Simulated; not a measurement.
Consider the redistribution: `O[SiH](O)[SiH2]F` + `OCO[SiH3]` → `OC[SiH2]F` + `O[SiH](O)O[SiH3]`.

Isolated molecules relaxed with PBE0-D4/def2-TZVP; ΔE leaves out vibrations. CBS: MP2 limit from def2 TZ/QZ plus the TZ coupled-cluster correction, frozen cores. Functionals use def2-TZVPP. Each species was taken in one conformer, which may not be the lowest.

`O[SiH](O)[SiH2]F`:

Cartesian coordinates in Å:
```
O -1.091 -1.203 -1.089
Si -0.770 0.194 -0.281
O -1.485 0.278 1.198
Si 1.539 0.340 0.148
F 2.052 -1.167 0.411
H -0.678 -2.005 -0.762
H -1.297 1.253 -1.181
H -2.443 0.292 1.237
H 2.290 0.866 -1.023
H 1.884 1.153 1.343
```

`OCO[SiH3]`:

Cartesian coordinates in Å:
```
O 0.458 -2.093 -0.859
C 0.362 -1.058 0.051
O -0.203 0.073 -0.562
Si -0.590 1.461 0.234
H 1.033 -1.812 -1.577
H 1.346 -0.787 0.463
H -0.283 -1.422 0.859
H -1.166 2.374 -0.778
H -1.576 1.190 1.316
H 0.619 2.073 0.852
```

`OC[SiH2]F`:

Cartesian coordinates in Å:
```
O -0.126 0.081 -1.736
C -0.704 0.289 -0.453
Si 0.542 -0.013 0.918
F 1.117 -1.497 0.681
H 0.209 -0.819 -1.775
H -1.605 -0.325 -0.309
H -1.037 1.331 -0.423
H -0.085 0.032 2.264
H 1.689 0.921 0.834
```

`O[SiH](O)O[SiH3]`:

```xyz
11

O    -1.202    2.021   -0.629
Si   -0.877    0.714    0.290
O    -1.665   -0.634   -0.209
O     0.695    0.323    0.217
Si    1.722   -0.953    0.135
H    -0.919    2.018   -1.545
H    -1.267    1.108    1.655
H    -2.621   -0.607   -0.249
H     1.355   -1.986    1.138
H     3.088   -0.450    0.420
H     1.690   -1.553   -1.223
```

```csv
level,ΔE (kJ/mol)
LDA (SPW92),-175.0
r2SCANh-D4,-196.8
ωB97X-V,-190.3
MP2/def2-QZVPP,-212.3
```

What does CCSD(T)/CBS give? (Best estimate.)

The calculation gave: -202.9 kJ/mol. The listed levels differ from it by 27.9, 6.1, 12.6, -9.4 kJ/mol.

Largest T1 diagnostic among the species: 0.012.

At CCSD(T), def2-SVP lies +25.1 kJ/mol from the extrapolated value and def2-TZVPP +3.4 kJ/mol. From PBE to PBE0 (25 % exact exchange), in def2-TZVPP and without D4, ΔE moves by −11.3 kJ/mol. Leaving LDA and LC-ωPBE aside and taking each functional with its dispersion term where it has one, the values, not all of them listed here, spread over 33.0 kJ/mol, from BHLYP-D4 to PBE-D4. LDA lies −4.9 kJ/mol from PBE without D4.

CCSD(T)/CBS has its own doubt, a few kJ/mol and more with outer-core shells, so smaller differences from it don't rank the levels.

Wall-clock times of runs on species here (9 to 11 atoms): PBE-D4/def2-TZVPP single point (4 runs), 1.4 to 3.2 s each; PBE0-D4/def2-TZVPP single point (4 runs), 1.8 to 3.7 s each; CCSD(T)/def2-SVP single point (4 runs), 2.5 to 6 s each; wB97X-V/def2-TZVPP single point (4 runs), 3.5 to 10 s each; PBE0-D4/def2-TZVP relaxation (4 runs), 27 s to 1.8 min each; PBE0-D4/def2-TZVP vibrational analysis (4 runs), 66 s to 2.6 min each. They ran on 2 to 4 threads of various Arm Neoverse and Intel Xeon processors. The hosts were shared with other jobs. The program was a development build.
